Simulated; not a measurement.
Reactions of BGaH4, SMILES `[BH2][GaH2]`.

Isolated molecules relaxed with PBE0-D4/def2-TZVP; ΔE leaves out vibrations. CBS: MP2 limit from def2 TZ/QZ plus the TZ coupled-cluster correction, frozen cores. This one scheme is used for every species, atoms too. Functionals use def2-TZVPP. Open shells (•) are unrestricted, without spin–orbit coupling. Spin–orbit coupling would lower the free atoms: a little for B; clearly for Ga. For Br, Ga, Se outer-core shells are correlated without core-valence functions, so the limit isn't a true one: a few kJ/mol of doubt a bond, and 10 to 20 or more in all where bonds break to atoms. Scalar relativity is left out up to krypton. One conformer a species, not always the lowest.

```json
{"reaction": "`[BH2][GaH2]` + `[SiH3]S` → `BS[SiH3]` + `[GaH3]`", "CCSD(T)/CBS(def2) (kcal/mol)": "-24.5"}
{"reaction": "`[BH2][GaH2]` + `N=CO` → `O/C=[N]/[GaH2]` + BH₃", "CCSD(T)/CBS(def2) (kcal/mol)": "?"}
{"reaction": "`[BH2][GaH2]` + H₂Se → `[GaH2][SeH]` + BH₃", "CCSD(T)/CBS(def2) (kcal/mol)": "?"}
{"reaction": "`[BH2][GaH2]` + `F[SiH3]` → `[SiH3][BH][GaH2]` + H–F", "CCSD(T)/CBS(def2) (kcal/mol)": "31.1"}
{"reaction": "`[BH2][GaH2]` + `C=N[SiH](O)Br` → `O[BH][GaH2]` + `C=N[SiH2]Br`", "CCSD(T)/CBS(def2) (kcal/mol)": "-4.6"}
{"reaction": "`[BH2][GaH2]` → B• + Ga• + 4 H•", "CCSD(T)/CBS(def2) (kcal/mol)": "365.2"}
{"reaction": "`[BH2][GaH2]` + `CC(O)NC=O` → `BNC(C)O` + `O=[CH][GaH2]`", "CCSD(T)/CBS(def2) (kcal/mol)": "?"}
{"reaction": "`[BH2][GaH2]` + `OCF` → `BOCF` + `[GaH3]`", "CCSD(T)/CBS(def2) (kcal/mol)": "-34.4"}
{"reaction": "`[BH2][GaH2]` + `PP` → `P[PH][GaH2]` + BH₃", "CCSD(T)/CBS(def2) (kcal/mol)": "-15.1"}
{"reaction": "`[BH2][GaH2]` + `[SiH3]CS` → `[SiH3]C[S][GaH2]` + BH₃", "CCSD(T)/CBS(def2) (kcal/mol)": "-26.9"}
```

Q: Fill in the missing values. (Estimate.)

A: The calculation gave: `[BH2][GaH2]` + `N=CO` → `O/C=[N]/[GaH2]` + BH₃: -11.2 kcal/mol; `[BH2][GaH2]` + H₂Se → `[GaH2][SeH]` + BH₃: -30.5 kcal/mol; `[BH2][GaH2]` + `CC(O)NC=O` → `BNC(C)O` + `O=[CH][GaH2]`: -24.3 kcal/mol.

Largest T1 diagnostic: 0.017, for `O=[CH][GaH2]`.

Wall-clock times of runs on species here (2 to 13 atoms): PBE0-D4/def2-TZVPP single point (24 runs), 0.15 to 7.5 s each on 2 to 4 threads; PBE0-D4/def2-TZVP relaxation (24 runs), 0.76 s to 3 min each on 2 to 4 threads, plus one NVIDIA H100 GPU for one of the runs; CCSD(T)/def2-TZVPP single point (24 runs), 0.25 s to 3.3 min each on 2 to 4 threads, plus one NVIDIA H100 GPU for one of the runs; PBE0-D4/def2-TZVP vibrational analysis (20 runs), 1.2 s to 2.5 min each on 2 to 4 threads. They ran on various AMD EPYC, Arm Neoverse and Intel Xeon processors (where recorded). Some hosts and some GPUs were shared, so the times are rough. The program was a development build.
